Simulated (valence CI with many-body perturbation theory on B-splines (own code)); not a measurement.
## Db2+: electric-dipole lines

Level of theory: relativistic CI+MBPT: three valence electrons over a frozen Dirac-Fock core [Rn] 5f14, radial functions for each j: 7 s, 7 p, 8 d, 6 f, 4 g, 1 h, with the one-electron correlation potential Σ1 (screened to all orders), the two-electron term Σ2, the three-electron term Σ3, Breit, model QED; selected single and double excitations, second order for the rest, scaled by the run's own slope (own B-spline code, finite nucleus).

No measured spectrum was set against this ion. As an estimate, terms of the open shell hold to 2 to 4 % of their energy, and close levels can change places; different configurations can be misplaced against each other by 1,000 to 8,000 cm⁻¹.

Lines 301 to 350 of 575 in falling wavelength, among levels below 137953 cm⁻¹, chosen from the strongest by gf and those to the six lowest levels. Wavelengths and rates use the calculated energies, so an error of 2000 cm⁻¹ moves a line at 1761 Å by 3.5 % and its rate by three times that or more. Electric multipoles are in the length gauge, E1 and E2 with the static RPA response of the core. Weak lines are less certain than strong ones. Lines between different terms over intervals too small for the method are left out, as are lines whose strength nearly cancels. Where a level lies close to another of its J and parity, the split of strength between their lines is uncertain. The highest levels of a list are the least certain.

Levels are named by their leading jj configuration (3d3/2^4 stands for four electrons in 3d with j = 3/2), which in mixed levels can hold well under half, so a name can repeat and another be missing. Letters in brackets count levels of one name in rising energy.

| λ vac (Å) | Upper | Lower | A (s⁻¹) | log gf | Branch % |
| --- | --- | --- | --- | --- | --- |
| 1761 | (6d3/2 6d5/2 7d5/2) J=5/2 [b] | (6d5/2 7s 7p3/2) J=5/2 [a] | 2.11e+08 | -0.23 | 11.5 |
| 1751 | (6d3/2 7s 7p3/2) J=5/2 [a] | (6d5/2 7s^2) J=5/2 | 6.79e+07 | -0.73 | 17.0 |
| 1750 | (6d3/2 7s 7d5/2) J=7/2 | (6d3/2 7s 7p3/2) J=5/2 [a] | 6.90e+08 | 0.40 | 56.1 |
| 1750 | (6d5/2^2 7p3/2) J=5/2 [a] | (6d3/2 6d5/2^2) J=5/2 [b] | 1.80e+08 | -0.31 | 8.8 |
| 1747 | (6d5/2 7p1/2^2) J=5/2 | (6d3/2 6d5/2 7p1/2) J=7/2 [a] | 3.74e+08 | 0.01 | 23.5 |
| 1739 | (6d5/2 7s 8s) J=5/2 [b] | (6d3/2 7s 7p3/2) J=5/2 [a] | 1.77e+08 | -0.32 | 12.9 |
| 1737 | (6d3/2 6d5/2 8s) J=5/2 [b] | (6d3/2^2 7p3/2) J=7/2 | 1.96e+08 | -0.27 | 12.2 |
| 1736 | (6d3/2 7s 7p3/2) J=3/2 [a] | (6d5/2 7s^2) J=5/2 | 2.87e+08 | -0.29 | 44.1 |
| 1735 | (6d3/2^2 7d5/2) J=5/2 [d] | (6d5/2 7s 7p3/2) J=5/2 [a] | 1.91e+08 | -0.29 | 10.2 |
| 1734 | (6d5/2^2 7p3/2) J=11/2 | (6d3/2 6d5/2^2) J=11/2 | 2.02e+08 | 0.04 | 16.7 |
| 1729 | (6d3/2 6d5/2 8s) J=9/2 | (6d3/2 6d5/2 7p1/2) J=7/2 [b] | 4.48e+08 | 0.30 | 39.7 |
| 1728 | (6d3/2 6d5/2 7d3/2) J=11/2 | (6d5/2 7s 7p3/2) J=9/2 | 4.96e+08 | 0.43 | 36.1 |
| 1725 | (6d5/2^2 7p3/2) J=7/2 [b] | (6d3/2 6d5/2^2) J=7/2 [c] | 2.02e+08 | -0.14 | 9.4 |
| 1723 | (6d5/2^2 7p3/2) J=9/2 | (6d3/2 6d5/2^2) J=7/2 [b] | 1.09e+08 | -0.31 | 6.9 |
| 1723 | (6d5/2 7s 7d5/2) J=9/2 [b] | (6d5/2 7s 7p3/2) J=9/2 | 3.00e+08 | 0.13 | 26.3 |
| 1721 | (7s^2 7p3/2) J=3/2 | (6d3/2^2 7s) J=1/2 | 8.64e+07 | -0.81 | 9.1 |
| 1715 | (6d3/2^2 7p3/2) J=7/2 | (6d3/2 6d5/2 7s) J=9/2 | 1.72e+08 | -0.22 | 14.4 |
| 1713 | (6d5/2^2 7p3/2) J=3/2 [b] | (6d5/2^3) J=5/2 | 2.49e+08 | -0.36 | 13.7 |
| 1711 | (6d5/2^2 7p3/2) J=5/2 [b] | (6d3/2 6d5/2^2) J=7/2 [c] | 1.58e+08 | -0.38 | 6.5 |
| 1710 | (6d3/2 7s 7d3/2) J=5/2 [b] | (6d3/2 7s 7p3/2) J=3/2 [a] | 1.51e+08 | -0.40 | 7.4 |
| 1703 | (6d3/2 6d5/2 7d3/2) J=9/2 [b] | (6d5/2^2 7p1/2) J=7/2 | 1.59e+08 | -0.16 | 10.7 |
| 1702 | (6d3/2^2 7d5/2) J=5/2 [b] | (7s^2 7p3/2) J=3/2 | 1.75e+08 | -0.34 | 10.4 |
| 1696 | (6d3/2 6d5/2 7p3/2) J=1/2 [b] | (6d5/2^2 7s) J=3/2 [a] | 5.76e+08 | -0.30 | 32.4 |
| 1696 | (6d3/2 6d5/2 7d3/2) J=7/2 [b] | (6d3/2 7s 7p3/2) J=7/2 | 1.91e+08 | -0.18 | 10.1 |
| 1695 | (6d5/2 7s 8s) J=5/2 [b] | (6d3/2 6d5/2 7p1/2) J=5/2 [b] | 1.41e+08 | -0.44 | 10.3 |
| 1690 | (6d3/2 7s 7p3/2) J=7/2 | (6d3/2 6d5/2 7s) J=7/2 [a] | 4.99e+07 | -0.77 | 5.1 |
| 1687 | (6d5/2 7s 7p3/2) J=5/2 [a] | (6d3/2 6d5/2 7s) J=5/2 [b] | 2.40e+08 | -0.21 | 32.0 |
| 1682 | (6d5/2 7s 7d5/2) J=9/2 [b] | (6d5/2^2 7p1/2) J=9/2 | 1.77e+08 | -0.13 | 15.5 |
| 1678 | (6d5/2 7s 7d5/2) J=9/2 [b] | (6d5/2^2 7p1/2) J=7/2 | 1.80e+08 | -0.12 | 15.8 |
| 1674 | (6d3/2 7s 7p3/2) J=7/2 | (6d5/2 7s^2) J=5/2 | 1.82e+07 | -1.21 | 1.9 |
| 1668 | (6d3/2 6d5/2 7p3/2) J=3/2 [c] | (6d5/2^2 7s) J=5/2 | 3.13e+08 | -0.28 | 13.1 |
| 1668 | (6d5/2^2 8s) J=7/2 | (6d5/2^2 7p1/2) J=7/2 | 1.37e+08 | -0.34 | 9.8 |
| 1666 | (6d3/2 6d5/2 7p3/2) J=7/2 [b] | (6d3/2^2 6d5/2) J=9/2 [a] | 1.50e+08 | -0.30 | 9.9 |
| 1665 | (6d3/2 6d5/2 8s) J=9/2 | (6d3/2 6d5/2 7p1/2) J=9/2 | 1.75e+08 | -0.14 | 15.5 |
| 1658 | (6d3/2 6d5/2 8s) J=5/2 [b] | (7s^2 7p3/2) J=3/2 | 1.55e+08 | -0.42 | 9.7 |
| 1657 | (6d3/2 7s 7p3/2) J=3/2 [b] | (6d3/2^2 7s) J=1/2 | 4.22e+07 | -1.16 | 5.3 |
| 1657 | (6d3/2^2 7d5/2) J=5/2 [c] | (6d3/2^2 7p3/2) J=7/2 | 1.82e+08 | -0.35 | 11.7 |
| 1656 | (6d3/2 7p1/2 7p3/2) J=5/2 | (6d5/2 7s 7p1/2) J=7/2 | 3.27e+08 | -0.09 | 32.9 |
| 1656 | (6d3/2^2 7p3/2) J=3/2 [a] | (6d5/2 7s^2) J=5/2 | 6.63e+07 | -0.96 | 4.3 |
| 1654 | (6d3/2 6d5/2 7p3/2) J=5/2 [b] | (6d3/2 6d5/2^2) J=7/2 [a] | 2.63e+08 | -0.19 | 15.4 |
| 1639 | (6d3/2 7s 7p3/2) J=5/2 [b] | (6d3/2^3) J=3/2 | 1.47e+08 | -0.45 | 9.1 |
| 1632 | (7s 7p1/2 7p3/2) J=3/2 | (6d5/2 7s 7p1/2) J=5/2 | 4.77e+08 | -0.12 | 68.5 |
| 1631 | (6d5/2 7s 7p3/2) J=9/2 | (6d3/2 6d5/2 7s) J=9/2 | 2.21e+08 | -0.06 | 76.2 |
| 1629 | (6d3/2 6d5/2 7d3/2) J=7/2 [b] | (6d3/2 6d5/2 7p1/2) J=7/2 [b] | 1.56e+08 | -0.30 | 8.2 |
| 1629 | (6d3/2 6d5/2 7d3/2) J=3/2 [c] | (6d3/2^2 7p3/2) J=5/2 | 2.44e+08 | -0.41 | 11.8 |
| 1615 | (6d3/2^2 7d5/2) J=9/2 | (6d3/2 6d5/2 7p1/2) J=7/2 [a] | 1.03e+08 | -0.40 | 9.8 |
| 1615 | (6d5/2^2 8s) J=9/2 | (6d3/2^2 7p3/2) J=7/2 | 1.34e+08 | -0.28 | 10.4 |
| 1606 | (6d3/2 6d5/2 7p1/2) J=5/2 [b] | (6d3/2^2 7s) J=3/2 [b] | 1.12e+08 | -0.58 | 11.5 |
| 1604 | (6d3/2^2 7d3/2) J=5/2 | (6d3/2^2 7p1/2) J=3/2 | 2.68e+08 | -0.21 | 18.6 |
| 1595 | (6d3/2 6d5/2 8s) J=5/2 [a] | (6d3/2 6d5/2 7p1/2) J=5/2 [a] | 1.99e+08 | -0.34 | 17.9 |

How does gf follow from A for the line at 1729 Å?

gf = 1.4992 × (2J+1)_upper × A / σ², with σ = 57830 cm⁻¹ and 2J+1 = 10: gf = 2.01.

Run time: the calculation behind this took 2.4 min of wall time on one thread of Intel Xeon at 2.3 GHz. The host was shared with other jobs, which can slow a run.
